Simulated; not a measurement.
Reaction (redistribution): `[AlH2][SiH]([SiH3])[SiH3]` + `CN[SiH2]F` → `F[SiH]([SiH3])[SiH3]` + `CN[SiH2][AlH2]`

Isolated molecules relaxed with PBE0-D4/def2-TZVP; ΔE leaves out vibrations. CCSD(T)/CBS is the MP2 limit (def2-TZVPP, def2-QZVPP) plus CCSD(T) − MP2 in def2-TZVPP, frozen cores. Functionals use def2-TZVPP. One conformer a species, not always the lowest.

```csv
level,ΔE (eV)
PBE-D4,0.83
B2PLYP,0.86
PBE0,0.85
SCS-MP2/def2-TZVPP,0.91
```

Question: What does CCSD(T)/CBS give? (An estimate is asked.)

Answer: Computed: +0.89 eV. The listed levels differ from it by -0.06, -0.03, -0.04, 0.02 eV.

Largest T1 diagnostic among the species: 0.014.

From PBE to PBE0 (25 % exact exchange), in def2-TZVPP and without D4, ΔE moves by +0.04 eV. In def2-TZVPP, CCSD(T) changes the Hartree–Fock value by +0.10 eV (the triples alone add +0.02 eV) and MP2 changes it by +0.17 eV.

CCSD(T)/CBS has its own doubt, a few kJ/mol and more with outer-core shells, so smaller differences from it don't rank the levels.

Wall-clock times of runs on species here (10 to 13 atoms): PBE-D4/def2-TZVPP single point (4 runs), 2 to 3.2 s each; PBE0-D4/def2-TZVP vibrational analysis (2 runs), 1.8 to 3.2 min each. They ran on 2 to 4 threads of various AMD EPYC and Arm Neoverse processors. The hosts were shared, and the program was a development build.
